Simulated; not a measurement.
C₁₂H₁₄In₂⁺ (relaxed from a model of (H2In-mu-Ph)2, whose bonding it doesn't keep). Charge 1, multiplicity 2. Geometry PBE-D4/def2-SVP, that of the neutral singlet; atoms count from 1.

Cartesian coordinates in Å:
```
In -0.9064 -1.5799 0.2565
H -2.4135 -1.5863 1.1307
H -0.4199 -2.6030 -1.0579
C 0.7636 -0.6800 1.4324
C 2.0735 -0.6270 0.8859
C 3.1749 -0.2424 1.6634
C 2.9921 0.1140 3.0108
C 1.7100 0.0782 3.5783
C 0.6093 -0.3181 2.7970
In -0.2953 1.6940 0.6508
H 1.2143 2.5279 0.4577
H -1.5348 1.9658 1.8446
C -1.0825 0.7103 -1.1916
C -0.2163 0.4487 -2.2864
C -0.7117 0.0062 -3.5209
C -2.0920 -0.2002 -3.6896
C -2.9729 0.0428 -2.6256
C -2.4722 0.4964 -1.3917
H 2.2345 -0.8957 -0.1719
H 4.1819 -0.2138 1.2183
H 3.8552 0.4236 3.6204
H 1.5634 0.3580 4.6335
H -0.3910 -0.3502 3.2597
H 0.8706 0.5977 -2.1697
H -0.0205 -0.1851 -4.3568
H -2.4815 -0.5550 -4.6563
H -4.0548 -0.1191 -2.7542
H -3.1780 0.6921 -0.5675
```

In the def2 sets In takes a core potential; there is no spin–orbit coupling.

Q: Estimate the Mulliken populations from the PBE0/def2-SVP orbitals of the program.

A: 
| atom | charge (e) | spin (α − β) |
| --- | --- | --- |
| In1 | 0.46 | 0.01 |
| H2 | -0.04 | 0.06 |
| H3 | -0.05 | -0.01 |
| C4 | -0.32 | 0.31 |
| C5 | 0.02 | 0.03 |
| C6 | 0.01 | 0.03 |
| C7 | 0.01 | -0.02 |
| C8 | 0.01 | 0.08 |
| C9 | -0.02 | -0.03 |
| In10 | 0.46 | 0.01 |
| H11 | -0.05 | -0.01 |
| H12 | -0.04 | 0.06 |
| C13 | -0.32 | 0.32 |
| C14 | 0.02 | 0.03 |
| C15 | 0.01 | 0.03 |
| C16 | 0.01 | -0.02 |
| C17 | 0.01 | 0.08 |
| C18 | -0.02 | -0.03 |
| H19 | 0.07 | 0.01 |
| H20 | 0.08 | 0.00 |
| H21 | 0.09 | 0.00 |
| H22 | 0.08 | 0.00 |
| H23 | 0.09 | 0.01 |
| H24 | 0.07 | 0.01 |
| H25 | 0.08 | 0.00 |
| H26 | 0.09 | 0.00 |
| H27 | 0.08 | 0.00 |
| H28 | 0.09 | 0.01 |
Mulliken values and Mayer orders depend strongly on the basis.

Q: Where does the spin sit?

A: Summed by element: In 0.03, H 0.15, C 0.83, of 1 unpaired in all. Largest on single atoms: C13 0.32, C4 0.31, C17 0.08.

Q: And the Mayer bond orders between bonded heavy atoms (over 0.3)?

A: In1–C4 0.60 (2.23 Å); C4–C5 1.33 (1.42 Å); C4–C9 1.33 (1.42 Å); C5–C6 1.40 (1.40 Å); C6–C7 1.39 (1.41 Å); C7–C8 1.37 (1.40 Å); C8–C9 1.37 (1.41 Å); In10–C13 0.60 (2.23 Å); C13–C14 1.33 (1.42 Å); C13–C18 1.33 (1.42 Å); C14–C15 1.40 (1.40 Å); C15–C16 1.39 (1.41 Å); C16–C17 1.37 (1.40 Å); C17–C18 1.37 (1.41 Å).
